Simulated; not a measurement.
Reaction (adduct formation): `[CH3][Al]([CH3])[Cl]` + NH₃ → `[CH3][Al-]([CH3])([NH3+])[Cl]`

Isolated molecules relaxed with PBE0-D4/def2-TZVP; ΔE leaves out vibrations. CCSD(T)/CBS adds triple-zeta CCSD(T) − MP2 to the extrapolated MP2 energy (def2 sets, frozen cores). This one scheme is used for every species. DFT in def2-TZVPP. B3LYP here is the variant with VWN-RPA as its local correlation; programs differ in this. Each species was taken in one conformer, which may not be the lowest.

```
  level  ΔE (kJ/mol)
 B97M-V       -122.0
PBE0-D4       -126.6
   PBE0       -117.8
  B3LYP       -104.4
```

Q: What does CCSD(T)/CBS give? (Estimate.)

A: the program gave: -123.9 kJ/mol. The listed levels differ from it by 1.9, -2.7, 6.1, 19.5 kJ/mol.

Largest T1 diagnostic among the species: 0.009.

From PBE to PBE0 (25 % exact exchange), in def2-TZVPP and without D4, ΔE moves by −7.7 kJ/mol. Leaving LDA and LC-ωPBE aside and taking each functional with its dispersion term where it has one, the values, not all of them listed here, spread over 17.7 kJ/mol, from r2SCAN0-D4 to BLYP-D4. LDA lies −31.3 kJ/mol from PBE without D4. At CCSD(T), def2-SVP lies −15.1 kJ/mol from the extrapolated value and def2-TZVPP −1.1 kJ/mol.

CCSD(T)/CBS has its own doubt, a few kJ/mol and more with outer-core shells, so smaller differences from it don't rank the levels.

Wall-clock times of runs on species here (4 to 14 atoms): LC-wPBE/def2-TZVPP single point (2 runs), 0.75 to 4 s each; PBE0-D4/def2-TZVPP single point (3 runs), 0.46 to 5.5 s each; B97M-V/def2-TZVPP single point (3 runs), 1.2 to 14 s each; PBE0-D4/def2-TZVP vibrational analysis (3 runs), 7.5 s to 4.4 min each. They ran on 2 to 4 threads of AMD EPYC 7R13 or Arm Neoverse V1 (where recorded). Some hosts were shared, and the program was a development build.
